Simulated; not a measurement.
Coupled-cluster diagnostics for Si3C (the lowest singlet isomer of a short search).

Geometry of the singlet (r2SCAN-D4/def2-TZVP):

```
atom   x (Å)   y (Å)   z (Å)
 Si1  -1.792   0.158   0.310
 Si2   0.407   0.540   1.001
 Si3  -0.040  -0.225  -1.185
  C4   1.424  -0.473  -0.126
```

Correlated methods freeze 16 core orbitals. In CCSD on the charge 1 doublet the largest single amplitude is 0.24, so its Hartree–Fock determinant may place the open shell otherwise than the density functionals do. The geometry of the singlet was relaxed on an unsound state (restricted singlet, unstable towards broken spin symmetry). The structure comes from a short search, and lower isomers may exist.

Geometry of the charge 0 triplet (r2SCAN-D4/def2-TZVP):

Cartesian coordinates in Å:
```
Si -1.286 -0.288 -1.276
Si -0.528 -0.605 0.922
Si 0.775 0.660 -0.677
C 1.039 0.232 1.031
```

Geometry of the charge 0 quintet (r2SCAN-D4/def2-TZVP):

```xyz
4

Si   -1.3330   -0.4963   -1.1638
Si    0.9861   -0.3543   -0.6669
Si   -0.6806    0.1467    1.0285
C     1.0276    0.7039    0.8022
```

Q: Estimate the CCSD(T) correlation energy, the shares of MP2 and (T), T1 and the reference's ⟨S²⟩ for: charge 0, singlet, own geometry in def2-TZVPP; charge 0, singlet, own geometry in def2-TZVPD; charge 0, triplet, own geometry in def2-TZVPP; charge 0, quintet, own geometry in def2-TZVPP; charge 1, doublet, vertical in def2-TZVPP; charge -1, doublet, vertical in def2-TZVPD; and the rough time on 4 threads of Arm Neoverse V2 on a shared host.

A: 
```tsv
state	basis	correlation (eV)	MP2 share (%)	(T) share (%)	T1	⟨S²⟩ (pure)	wall time	remarks
charge 0, singlet, own geometry	def2-TZVPP	-14.596	89.6	8.5	0.048	0.00 (0.00)	9.5 s	large T1 (0.048), restricted SCF unstable
charge 0, singlet, own geometry	def2-TZVPD	-14.533	89.4	8.5	0.048	0.00 (0.00)	12 s	large T1 (0.048), restricted SCF unstable
charge 0, triplet, own geometry	def2-TZVPP	-13.593	83.4	8.0	0.074	2.46 (2.00)	14 s	large T1 (0.074), spin-contaminated (⟨S²⟩ 2.46)
charge 0, quintet, own geometry	def2-TZVPP	-12.622	83.0	7.4	0.059	6.19 (6.00)	30 s	large T1 (0.059), spin-contaminated (⟨S²⟩ 6.19)
charge 1, doublet, vertical	def2-TZVPP	-12.819	77.6	8.6	0.110	2.05 (0.75)	28 s	large T1 (0.110), spin-contaminated (⟨S²⟩ 2.05)
charge -1, doublet, vertical	def2-TZVPD	-14.634	85.7	8.3	0.079	1.47 (0.75)	49 s	large T1 (0.079), spin-contaminated (⟨S²⟩ 1.47)
```
Customary marks for T1 are 0.02 (closed shells), 0.045 (open shells) and about 0.05 (3d metals). T1 exceeds 0.02 in 6 of 6 rows and 0.045 in 6; the higher it lies, the less the single-reference result can be trusted.
